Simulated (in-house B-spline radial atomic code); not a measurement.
Ionisation energies along the 71-electron series, configuration 1s2 2s2 2p6 3s2 3p6 3d10 4s2 4p6 4d10 4f14 5s2 5p6 5d3/2(3), as differences of self-consistent energies. Dirac energy differences include first-order Breit, QED and recoil terms. NIST's values go from ground level to ground level; the uncertainty of those that are theory runs from under 0.1 % in few-electron ions to several per cent in heavy many-electron ones. Computed with a B-spline radial code for spherical atoms: Dirac-Hartree-Fock, jj configuration that fills j = l - 1/2 first, finite nuclei.

For ions that NIST doesn't list, the configuration is carried over from the isoelectronic series.

A number in brackets counts the electrons of a j subshell.

```csv
ion,configuration after,ionisation energy (eV),IE/(q+1)² (eV),-ε less Coulomb ΔSCF (eV),Breit and QED recoil part (eV),tabulated value (eV),tabulated kind,computed minus tabulated (eV)
No31+,[Xe] 4f14 5d3/2(2),970.6,0.94788,0.71633,-0.70093,969,tabulated theory,1.6
Lr32+,[Xe] 4f14 5d3/2(2),1021.7,0.93817,0.72097,-0.75296,1020,tabulated theory,1.7
Rf33+,[Xe] 4f14 5d3/2(2),1073.9,0.92898,0.7256,-0.80724,1073,tabulated theory,0.9
Db34+,[Xe] 4f14 5d3/2(2),1127.3,0.92028,0.73022,-0.86385,1126,tabulated theory,1.3
Sg35+,[Xe] 4f14 5d3/2(2),?,?,?,?,?,tabulated theory,?
Bh36+,[Xe] 4f14 5d3/2(2),1237.8,0.90418,0.73944,-0.98419,1237,tabulated theory,0.8
Hs37+,[Xe] 4f14 5d3/2(2),1294.9,0.89671,0.74404,-1.048,1294,tabulated theory,0.9
Mt38+,[Xe] 4f14 5d3/2(2),1353.1,0.88961,0.74864,-1.1144,1352,tabulated theory,1.1
Ds39+,[Xe] 4f14 5d3/2(2),?,?,?,?,?,tabulated theory,?
Rg40+,[Xe] 4f14 5d3/2(2),1473.2,0.87639,0.75782,-1.2549,-,-,-
Cn41+,[Xe] 4f14 5d3/2(2),1535.1,0.87022,0.7624,-1.329,-,-,-
Fl43+,[Xe] 4f14 5d3/2(2),1662.4,0.85869,0.77154,-1.4852,-,-,-
Mc44+,[Xe] 4f14 5d3/2(2),1727.9,0.8533,0.7761,-1.5673,-,-,-
Lv45+,[Xe] 4f14 5d3/2(2),?,?,?,?,-,-,-
Ts46+,[Xe] 4f14 5d3/2(2),1862.6,0.84317,0.7852,-1.7399,-,-,-
Og47+,[Xe] 4f14 5d3/2(2),1931.7,0.83842,0.78974,-1.8304,-,-,-
```

(1) Fill in the row of Sg35+.

(2) Fill in the row of Ds39+.

(3) Fill in the row of Lv45+.

## Answers

(1) ionisation energy (eV): 1182.0; IE/(q+1)² (eV): 0.91202; -ε less Coulomb ΔSCF (eV): 0.73483; Breit and QED recoil part (eV): -0.92282; tabulated value (eV): 1181; computed minus tabulated (eV): 1.0.

(2) ionisation energy (eV): 1412.6; IE/(q+1)² (eV): 0.88284; -ε less Coulomb ΔSCF (eV): 0.75324; Breit and QED recoil part (eV): -1.1834; tabulated value (eV): 1412; computed minus tabulated (eV): 0.6.

(3) ionisation energy (eV): 1794.6; IE/(q+1)² (eV): 0.84813; -ε less Coulomb ΔSCF (eV): 0.78066; Breit and QED recoil part (eV): -1.6522.

Timing: 32 timed runs behind this needed 0.68 to 2.4 s of wall time each (median 1 s), on one thread (processor not recorded).
